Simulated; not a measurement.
Cf69+, configuration [Ar] 3d10 4s1.

Calculated with a radial shooting solver on a logarithmic mesh with Libxc functionals: scalar-relativistic Kohn-Sham, PBE, spin-unpolarised, spherical densities, point nucleus.

Energy parts (hartree):
| part | energy |
|---|---|
| total | -28509.2527 |
| kinetic | 35459.2906 |
| electron-nucleus | -67689.2462 |
| Hartree | 4069.4720 |
| exchange-correlation | -348.7692 |

Orbitals (lengths in bohr, moments of r in powers of bohr; <r^-3> diverges for s and p1/2; r(max) is where P^2 peaks; r(90%) holds 90 % of the orbital's charge):
| orbital | occ. | eigenvalue (hartree) | r(90%) | <r^-3> | <1/r> | r(max) |
|---|---|---|---|---|---|---|
| 1s | 2 | -5163.387 | 0.0231 | - | 139.0 | 0.007183 |
| 2s | 2 | -1124.595 | 0.0811 | - | 32.84 | 0.04355 |
| 2p | 6 | -942.3161 | 0.0806 | 62920 | 26.27 | 0.03799 |
| 3s | 2 | -405.2441 | 0.193 | - | 12.25 | 0.1228 |
| 3p | 6 | -354.6416 | 0.203 | 16470 | 10.44 | 0.1267 |
| 3d | 10 | -317.4050 | 0.190 | 1732 | 9.612 | 0.1034 |
| 4s | 1 | -202.7130 | 0.365 | - | 6.047 | 0.2569 |
| 4p | 0 | -183.5332 | 0.387 | 6077 | 5.367 | 0.2713 |
| 5s | 0 | -121.5542 | 0.593 | - | 3.611 | 0.4463 |

The highest occupied level is 4s at -5516.1 eV. Summed over all electrons, <r^2> = 0.4463 bohr^2, which gives a Langevin (diamagnetic) susceptibility term of -0.353 x 10^-6 cm^3/mol.

Run time: the calculation behind this took 0.1 s of wall time on one thread (processor not recorded).
